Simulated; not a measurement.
The numbers below are computed, except where a source is named.
Task: All-electron atom: Rg in [Hg] 5f14 6p5 6d10 7s2 (a chosen configuration; the ground configuration is not known). Code: a radial shooting solver on a logarithmic mesh with Libxc functionals. Model: Dirac Kohn-Sham, exchange-only PBE, spin-unpolarised, spherical densities, finite nucleus; open shells fill j = l - 1/2 first; Fermi nuclear charge, rms radius 6.05 fm (estimated from 0.836 A^(1/3) + 0.57 fm).

Spin-orbit splittings of the eigenvalues, e(l+1/2) - e(l-1/2), with zeta = 2 splitting/(2l+1) and mean radii in bohr:

shell  occ.  splitting (eV)  zeta (eV)  <r> j=l-1/2  <r> j=l+1/2
2p        6           10300       6866      0.03187      0.04508
3p        6            2484       1656       0.1003       0.1239
3d       10           429.5      171.8       0.1056       0.1120
4p        6           704.5      469.7       0.2284       0.2715
4d       10           114.9      45.98       0.2630       0.2745
4f       14               ?          ?       0.2540       0.2593
5p        6           199.9      133.3       0.4699       0.5552
5d       10           28.47      11.39       0.5887       0.6145
5f       14           5.843      1.670       0.7218       0.7393
6p        5           40.51      27.01        1.019        1.256
6d       10           2.943      1.177        1.710        1.877

Estimate the 4f splitting.

Result: 33.67 eV (zeta = 9.621 eV).

Cost: the calculation behind this took 0.3 s on one thread (processor not recorded).
